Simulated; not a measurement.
Question: The table gives one normalised radial function P(r) = r R(r) of No50+ in [Kr] 4d10 4f6 (r in bohr). Calculated with a radial shooting solver on a logarithmic mesh with Libxc functionals: scalar-relativistic Kohn-Sham, PBE, spin-polarised, spherical densities, point nucleus; open shells are filled with parallel spins first (spin-orbit coupling, left out, can overturn this in heavy ions).

r,P
0.001624,0.0004
0.002064,0.0007
0.002624,0.0014
0.003336,0.0025
0.00424,0.0047
0.00539,0.0087
0.006853,0.0160
0.008642,0.0287
0.01099,0.0519
0.01397,0.0920
0.01775,0.1596
0.02257,0.2684
0.02869,0.4329
0.03648,0.6614
0.04637,0.9399
0.05848,1.2024
0.07434,1.3509
0.0945,1.2075
0.1201,0.6316
0.1527,-0.3463
0.1942,-1.4156
0.2468,-2.0820
0.3138,-2.0127
0.3957,-1.3828
0.503,-0.6404
0.6395,-0.1872
0.8129,-0.0308

Which n and l does it have? It may be an empty orbital.

Answer: n = 4, l = 2: the number of nodes gives n - l - 1 = 1, the rise at small r (about r^(l+1), flatter next to the nucleus through relativity) gives l, and the extent must fit the shell. The curve is that of 4d down; the table hardly tells the two spins apart. 4d down: eigenvalue -3117.9 eV, 1 radial node at r = 0.141 bohr, <r> = 0.284 bohr, 90 % of the charge inside 0.414 bohr.

Timing: the run behind this needed 0.2 s on one thread (processor not recorded).
